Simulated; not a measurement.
Th+, 89 electrons, occupied as [Rn] 6d1 7s2 (the NIST ground configuration).

All-electron calculation, Dirac Kohn-Sham, RPBE, spin-unpolarised, spherical densities, finite nucleus; open shells fill j = l - 1/2 first; Fermi nuclear charge, rms radius 5.7848 fm. Program: a radial shooting solver on a logarithmic mesh with Libxc functionals.

Energy parts (hartree):
| part | energy |
|---|---|
| total | -26522.5826 |
| kinetic | 32073.4983 |
| electron-nucleus | -68040.5767 |
| Hartree | 9904.2619 |
| exchange-correlation | -459.7661 |

Orbitals (lengths in bohr, moments of r in powers of bohr; <r^-3> diverges for s and p1/2):
| orbital | occ. | eigenvalue (hartree) | <r^2> | <r^-3> | small-component weight |
|---|---|---|---|---|---|
| 1s1/2 | 2 | -4030.475 | 0.0002787 | - | 1.21e-01 |
| 2s1/2 | 2 | -746.8664 | 0.004120 | - | 2.84e-02 |
| 2p1/2 | 2 | -720.2828 | 0.002849 | - | 2.85e-02 |
| 2p3/2 | 4 | -594.1473 | 0.004017 | 32620 | 2.43e-02 |
| 3s1/2 | 2 | -187.3569 | 0.02664 | - | 9.71e-03 |
| 3p1/2 | 2 | -175.1407 | 0.02397 | - | 9.67e-03 |
| 3p3/2 | 4 | -146.2518 | 0.03013 | 8014 | 8.44e-03 |
| 3d3/2 | 4 | -126.5230 | 0.02268 | 1422 | 8.33e-03 |
| 3d5/2 | 6 | -120.5934 | 0.02432 | 1108 | 8.02e-03 |
| 4s1/2 | 2 | -47.29739 | 0.1243 | - | 3.49e-03 |
| 4p1/2 | 2 | -41.80444 | 0.1243 | - | 3.39e-03 |
| 4p3/2 | 4 | -34.36018 | 0.1524 | 2086 | 2.92e-03 |
| 4d3/2 | 4 | -25.50511 | 0.1530 | 345.1 | 2.71e-03 |
| 4d5/2 | 6 | -24.12771 | 0.1621 | 261.9 | 2.59e-03 |
| 4f5/2 | 6 | -12.51477 | 0.1588 | 63.48 | 2.25e-03 |
| 4f7/2 | 8 | -12.16362 | 0.1635 | 59.57 | 2.20e-03 |
| 5s1/2 | 2 | -10.61632 | 0.5454 | - | 1.09e-03 |
| 5p1/2 | 2 | -8.52226 | 0.5966 | - | 9.97e-04 |
| 5p3/2 | 4 | -6.81877 | 0.7321 | 475.6 | 8.40e-04 |
| 5d3/2 | 4 | -3.74278 | 0.9477 | 63.98 | 6.56e-04 |
| 5d5/2 | 6 | -3.49177 | 1.007 | 47.96 | 6.22e-04 |
| 6s1/2 | 2 | -1.94086 | 2.631 | - | 2.68e-04 |
| 6p1/2 | 2 | -1.33500 | 3.286 | - | 2.15e-04 |
| 6p3/2 | 4 | -1.04388 | 4.170 | 79.08 | 1.71e-04 |
| 7s1/2 | 2 | -0.36573 | 15.61 | - | 4.72e-05 |
| 6d3/2 | 1 | -0.35878 | 8.985 | 6.029 | 8.09e-05 |
| 6d5/2 | 0 | -0.33561 | 9.752 | 4.388 | 7.45e-05 |
| 7p1/2 | 0 | -0.24209 | 22.93 | - | 3.18e-05 |
| 7p3/2 | 0 | -0.20610 | 28.65 | 9.924 | 2.58e-05 |

The highest occupied level is 6d3/2 at -9.763 eV. For comparison, the ionisation energy in NIST's Atomic Spectra Database is 12.1 eV (measured). In exact Kohn-Sham theory the highest level is minus the ionisation energy, but local and semilocal functionals leave it too shallow, through self-interaction and a potential that decays too fast; potentials with the right tail come closer. The density falls to 0.001 e/bohr^3 at r = 5.09 bohr. Summed over all electrons, <r^2> = 89.21 bohr^2, which gives a Langevin (diamagnetic) susceptibility term of -70.7 x 10^-6 cm^3/mol.

Beside tabulated values, note that spin-unpolarised runs miss the spin-polarisation part of the exchange energy of open shells.

Run time: the calculation behind this took 0.28 s of wall time on one thread (processor not recorded).
